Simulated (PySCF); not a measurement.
Br₃In (SMILES [Br][In]([Br])[Br]), singlet, geometry from GFN2-xTB (such geometries of metal compounds can be far from the true shape) (core potentials on In).

Here is a job for PySCF.
```python
from pyscf import gto, scf, dft

mol = gto.M(
    atom='''
In   -0.000000   -0.000000   -0.000000
Br   -1.988817   -1.488447   -0.194303
Br    0.006465    2.223711   -1.124139
Br    1.982352   -0.735264    1.318441
''',
    basis='def2-svp',
    ecp={'In': 'def2-svp'},
    charge=0,
    spin=0,
    verbose=4,
)

mf = dft.RKS(mol)
mf.xc = 'b3lyp'
mf.kernel()
mf.analyze()
```

**Question.** Predict the nuclear repulsion energy from B3LYP/def2-SVP in PySCF.

**Answer.** 918.8965 Eh

**Question.** Give the HOMO-LUMO gap at the level B3LYP/def2-SVP.

**Answer.** 4.76 eV

**Question.** Roughly what does it cost on one core?

**Answer.** about 21 core-seconds (a rough figure).
